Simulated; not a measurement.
PBE against PBE0 for C2H8Al2 (SMILES [CH3][AlH][CH2][AlH2]), multiplicity 1. Each level is taken at its own relaxed geometries (where no basis is named, def2-TZVP; DFT functionals carry a dispersion term only where D3 is named).

The structure compared is the lowest at PBE0 among those that both levels reach and that pass the checks made (modes over 15 cm⁻¹, clear bonding, no singlet with degenerate open orbitals and, where defined, T1 under 0.022 for singlets or 0.03 for open shells and <S²> within 0.1 of the pure value). Its geometry at PBE0:

```xyz
12

C     -1.9026     1.1219     0.4220
Al    -0.9656    -0.4821    -0.1828
C      0.8440    -0.8963     0.3936
Al     2.3232    -0.2326    -0.6599
H     -2.8075     0.8531     0.9786
H     -2.2391     1.7207    -0.4314
H     -1.2953     1.7639     1.0646
H     -1.6889    -1.4774    -1.1955
H      0.9247    -1.9905     0.4186
H      0.9571    -0.4886     1.4065
H      2.9274    -1.1039    -1.8445
H      2.9226     1.2119    -0.3698
```
Charge 0, spin multiplicity 1.

```tsv
quantity	PBE	PBE0	PBE − PBE0
mean Al–H bond (Å)	1.601	1.591	+0.010
mean C–Al bond (Å)	1.956	1.944	+0.012
mean C–H bond (Å)	1.103	1.096	+0.007
highest mode (cm⁻¹)	3048	3128	-80
harmonic zero-point energy (kcal/mol)	49.31	50.68	-1.36
```

The ab initio and DFT runs are restricted. Only some starts were tried; other isomers or loose complexes may lie lower. Modes are matched by rank, not by symmetry. 

PBE0 is itself an approximate functional, so these are differences between two approximations. Differences are taken before rounding.
Bonds are judged by distance (1.2 times the sum of covalent radii, 1.32 for bridging hydrogen, 1.5 where pieces are held stiffly; atoms across a flat four-ring of two O, N, S or halogen bridges, and doubly bridged s-block atoms, are not joined).
